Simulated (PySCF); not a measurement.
# `C#CC1=C[C@@H]2C[C@@H]2[C@H]1O`, C₈H₈O

Molfile (atoms numbered from 1):
```
C8H8O
     RDKit          3D

 17 18  0  0  0  0  0  0  0  0999 V2000
    3.3789    0.8001    0.0040 C   0  0  0  0  0  0  0  0  0  0  0  0
    2.1917    0.6158   -0.0234 C   0  0  0  0  0  0  0  0  0  0  0  0
    0.8148    0.3403   -0.0343 C   0  0  0  0  0  0  0  0  0  0  0  0
   -0.1550    1.0510   -0.6246 C   0  0  0  0  0  0  0  0  0  0  0  0
   -1.4860    0.4661   -0.3764 C   0  0  2  0  0  0  0  0  0  0  0  0
   -1.8849    0.4170    1.0796 C   0  0  0  0  0  0  0  0  0  0  0  0
   -1.2379   -0.7726    0.4496 C   0  0  2  0  0  0  0  0  0  0  0  0
    0.2691   -0.9118    0.6439 C   0  0  1  0  0  0  0  0  0  0  0  0
    0.7886   -2.1064    0.1082 O   0  0  0  0  0  0  0  0  0  0  0  0
    4.4122    0.9790    0.0211 H   0  0  0  0  0  0  0  0  0  0  0  0
   -0.0101    1.9518   -1.1952 H   0  0  0  0  0  0  0  0  0  0  0  0
   -2.2528    0.5429   -1.1332 H   0  0  0  0  0  0  0  0  0  0  0  0
   -2.9379    0.3569    1.3105 H   0  0  0  0  0  0  0  0  0  0  0  0
   -1.3111    1.0031    1.7822 H   0  0  0  0  0  0  0  0  0  0  0  0
   -1.7961   -1.6869    0.3155 H   0  0  0  0  0  0  0  0  0  0  0  0
    0.5459   -0.9390    1.7039 H   0  0  0  0  0  0  0  0  0  0  0  0
    0.6636   -2.0953   -0.8480 H   0  0  0  0  0  0  0  0  0  0  0  0
  1  2  3  0
  2  3  1  0
  3  4  2  0
  4  5  1  0
  5  6  1  0
  6  7  1  0
  7  8  1  0
  8  9  1  0
  8  3  1  0
  7  5  1  0
  1 10  1  0
  4 11  1  0
  5 12  1  6
  6 13  1  0
  6 14  1  0
  7 15  1  6
  8 16  1  1
  9 17  1  0
M  END
```

Theory: PySCF 2.14.0, GIAO PBE0/pcSseg-1 magnetisability, rotational g tensor and spin-rotation constants, non-relativistic, gas phase. Geometry: GFN2-xTB.

(1) Give the nuclear spin-rotation constants along the inertial axes (H = +C I·J) beside the isotropic shieldings.

Answers

(1) Rotational constants 3.0553, 1.3750, 1.0736 GHz. A star marks the isotopologue with that one atom substituted, in its own axes.
```csv
atom,isotope,Caa (kHz),Cbb (kHz),Ccc (kHz),mean (kHz),σ (ppm)
H10,1H,0.111,-0.159,-0.122,-0.057,29.0
H11,1H,-0.263,0.090,-0.093,-0.089,25.0
H12,1H,-0.193,-0.136,-0.033,-0.121,29.8
H13,1H,0.039,-0.157,-0.112,-0.077,30.6
H14,1H,-0.281,-0.147,-0.029,-0.153,31.8
H15,1H,-0.205,-0.032,-0.110,-0.116,29.9
H16,1H,-0.312,-0.126,0.058,-0.126,27.2
H17,1H,-0.425,-0.172,0.018,-0.193,31.1
C1,13C*,0.395,0.417,0.339,0.383,96.1
C2,13C*,-0.030,0.511,0.389,0.290,102.8
C3,13C*,1.345,0.460,0.191,0.665,54.1
C4,13C*,1.347,0.554,0.223,0.708,31.4
C5,13C*,0.279,0.230,0.221,0.243,159.7
C6,13C*,0.355,0.230,0.179,0.255,162.6
C7,13C*,0.289,0.290,0.190,0.256,156.0
C8,13C*,0.710,0.328,0.281,0.440,100.8
O9,17O*,-0.384,-0.156,-0.133,-0.224,248.2
```
For the geometry as given, no vibrational averaging.

The PySCF run behind this (17 atoms in its input) needed 66 s (wall time) on one thread of Arm Neoverse N1, with a peak memory of 0.86 GiB. The host was shared with other jobs, which can slow a run.
